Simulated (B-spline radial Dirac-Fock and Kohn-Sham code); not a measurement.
# At⁴²⁺: scattering cross sections and density moments

System: At⁴²⁺ in the configuration [Kr] 4d7.

The computed values come from a radial finite-basis atomic code: relativistic Hartree-Fock (Dirac-Fock) wave functions, averaged over the configuration.

| Property | Result |
| --- | --- |
| Sum of ⟨r⟩ | 8.582 bohr |
| Sum of ⟨r²⟩ | 2.642 bohr² |
| Sum of ⟨1/r⟩ | 615.75 per bohr |
| Langevin diamagnetic susceptibility | -2.09 × 10⁻⁶ cm³/mol |
| Lamb shielding (α²/3)Σ⟨1/r⟩ | 10930 ppm |

Coherent scattering is the Thomson cross section weighted by f₀², without anomalous dispersion; incoherent scattering is Klein-Nishina weighted by S. The Lamb formula is the non-relativistic shielding expression. Electron correlation is left out. A dash stands where the photon energy is too low for the impulse approximation behind that column.

```tsv
hν (keV)	coherent (b)	incoherent (b)	incoherent per electron (b)
1	1226	–	–
5	1145	–	–
8.0478	1031	–	–
10	947.5	–	–
17.4793	649.9	5.653	0.131
20	573.0	6.549	0.152
50	192.9	12.77	0.297
200	20.40	15.08	0.351
```
